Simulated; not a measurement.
Values are calculated unless marked as measured or tabulated.
Q: Neutral livermorium, configuration [Rn] 5f14 6d10 7s2 7p4 (a chosen configuration; the ground configuration is not known). Code: a radial shooting solver on a logarithmic mesh with Libxc functionals. Model: scalar-relativistic Kohn-Sham, PBE, spin-polarised, spherical densities, finite nucleus; open shells are filled with parallel spins first (spin-orbit coupling, left out, can overturn this in heavy ions); Fermi nuclear charge, rms radius 6.12 fm (estimated from 0.836 A^(1/3) + 0.57 fm). Some entries of the table are withheld. Estimate them.

orbital  occ.  eigenvalue (eV)  <1/r> (bohr^-1)
1s up       1        -211997.0            206.4
1s down     1        -211996.9            206.4
2s up       1        -43963.45            48.67
2s down     1        -43963.44            48.67
2p up       3        -32115.59            32.97
2p down     3        -32115.58            32.97
3s up       1        -11894.84            17.13
3s down     1        -11894.83            17.13
3p up       3        -8750.846            12.93
3p down     3        -8750.835            12.93
3d up       5        -6985.574            11.54
3d down     5        -6985.565            11.54
4s up       1        -3467.784            7.454
4s down     1        -3467.771            7.454
4p up       3        -2452.390            5.903
4p down     3        -2452.376            5.903
4d up       5        -1782.015            5.256
4d down     5        -1782.001            5.256
4f up       7        -1178.858            4.881
4f down     7        -1178.844            4.881
5s up       1        -938.7224            3.544
5s down     1        -938.6961            3.544
5p up       3        -597.6608            2.843
5p down     3        -597.6372            2.843
5d up       5        -349.9403            2.435
5d down     5        -349.9105            2.435
6s up       1        -190.9283            1.650
6s down     1        -190.8597            1.650
5f up       7        -125.8007            2.020
5f down     7        -125.7596            2.020
6p up       3         -94.3384            1.263
6p down     3         -94.2796            1.263
6d up       5         -26.4338              (1)
6d down     5         -26.2054              (2)
7s up       1              (3)           0.6565
7s down     1              (4)           0.6643
7p up       3          -5.6509           0.4156
7p down     1          -4.5548           0.4114

A: 
(1) 6d up <1/r> (bohr^-1): 0.9198
(2) 6d down <1/r> (bohr^-1): 0.9250
(3) 7s up eigenvalue (eV): -21.7532
(4) 7s down eigenvalue (eV): -21.0188

Time and hardware: the run behind this took 0.41 s of wall time on one thread (processor not recorded).
